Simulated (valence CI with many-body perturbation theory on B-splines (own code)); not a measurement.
# Lr⁴⁰⁺: electric-dipole lines

Computed by configuration interaction combined with many-body perturbation theory (CI+MBPT): three valence electrons over a frozen Dirac-Fock core [Kr] 4d10 4f14, a basis of 11 s, 11 p, 9 d, 7 f, 5 g, 2 h, 1 i functions for each j, with the one-electron correlation potential Σ1, the two-electron term Σ2, the three-electron term Σ3, Breit, model QED; selected CI, second order for the rest (own B-spline code, finite nucleus).

No measured spectrum was set against this ion. As an estimate, large intervals hold to a few tenths of a per cent, small ones and those within an open d or f shell to about a per cent. The list stops below the first excitations out of the core.

Lines 1 to 9 of 9 in falling wavelength, among levels below 291.21 eV, chosen from the strongest by gf and those to the six lowest levels. Wavelengths and rates use the calculated energies. Electric multipoles are in the length gauge, E1 and E2 with the static RPA response of the core. Weak lines are less certain than strong ones. Lines between different terms over intervals too small for the method are left out, as are lines whose strength nearly cancels. The highest levels of a list are the least certain.

Levels are named by their leading jj configuration (3d3/2^4 stands for four electrons in 3d with j = 3/2), which in mixed levels can hold well under half, so a name can repeat and another be missing. Letters in brackets count levels of one name in rising energy.

```json
{"λ vac (nm)": "19.72", "Upper": "(5s^2 5p3/2) J=3/2", "Lower": "(5s 5p1/2^2) J=1/2", "A (s⁻¹)": "3.10e+07", "S (a.u.) with core polarisation": "4.70e-04", "S without": "5.46e-04"}
{"λ vac (nm)": "15.27", "Upper": "(5s 5p1/2 5p3/2) J=3/2 [a]", "Lower": "(5s^2 5p3/2) J=3/2", "A (s⁻¹)": "3.69e+09", "S (a.u.) with core polarisation": "2.59e-02", "S without": "3.04e-02"}
{"λ vac (nm)": "14.11", "Upper": "(5s 5p1/2 5p3/2) J=5/2", "Lower": "(5s^2 5p3/2) J=3/2", "A (s⁻¹)": "2.07e+10", "S (a.u.) with core polarisation": "1.72e-01", "S without": "2.02e-01"}
{"λ vac (nm)": "13.51", "Upper": "(5s 5p1/2^2) J=1/2", "Lower": "(5s^2 5p1/2) J=1/2", "A (s⁻¹)": "4.69e+10", "S (a.u.) with core polarisation": "1.14e-01", "S without": "1.33e-01"}
{"λ vac (nm)": "12.89", "Upper": "(5s 5p1/2 5p3/2) J=3/2 [b]", "Lower": "(5s^2 5p3/2) J=3/2", "A (s⁻¹)": "2.93e+10", "S (a.u.) with core polarisation": "1.24e-01", "S without": "1.45e-01"}
{"λ vac (nm)": "12.80", "Upper": "(5s 5p1/2 5p3/2) J=1/2", "Lower": "(5s^2 5p3/2) J=3/2", "A (s⁻¹)": "3.46e+10", "S (a.u.) with core polarisation": "7.16e-02", "S without": "8.37e-02"}
{"λ vac (nm)": "5.257", "Upper": "(5s 5p1/2 5p3/2) J=3/2 [a]", "Lower": "(5s^2 5p1/2) J=1/2", "A (s⁻¹)": "1.61e+10", "S (a.u.) with core polarisation": "4.61e-03", "S without": "5.32e-03"}
{"λ vac (nm)": "4.944", "Upper": "(5s 5p1/2 5p3/2) J=3/2 [b]", "Lower": "(5s^2 5p1/2) J=1/2", "A (s⁻¹)": "1.14e+12", "S (a.u.) with core polarisation": "2.73e-01", "S without": "3.15e-01"}
{"λ vac (nm)": "4.930", "Upper": "(5s 5p1/2 5p3/2) J=1/2", "Lower": "(5s^2 5p1/2) J=1/2", "A (s⁻¹)": "1.76e+12", "S (a.u.) with core polarisation": "2.08e-01", "S without": "2.40e-01"}
```

Cost: the calculation behind this took 94 s (wall time) on one thread of Arm Neoverse V1. The host was shared, so the time is rough.
